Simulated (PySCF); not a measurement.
PySCF input:

```python
from pyscf import gto, scf, dft

mol = gto.M(
    atom='''
    O    -1.26086241   -0.78307349   -0.05683635
    B    -0.17650904   -0.10962302   -0.00795656
    O    -0.11286221    1.35319323    0.00031994
    O     1.16142137   -0.70197318    0.04694635
    H     0.74460991    1.66252637    0.30457658
    H     1.83636129   -0.05958372   -0.18823320
    ''',
    basis='def2-tzvpd',
    charge=-1,
    spin=0,
    verbose=4,
)

mf = dft.RKS(mol, xc='tpssh').density_fit(auxbasis='def2-universal-jkfit')
mf.grids.level = 3
mf.conv_tol = 1e-9
mf.max_cycle = 100
mf.max_memory = 1500
mf.kernel()
if not mf.converged:
    mf = mf.newton()
    mf.kernel(mf.make_rdm1())
mf.analyze()
```

Q: Predict the final energy.

A: -252.00121 Eh (TPSSh/def2-TZVPD).

It need not be the lowest isomer of its formula. Whether it binds its extra electron was not tested at this geometry.
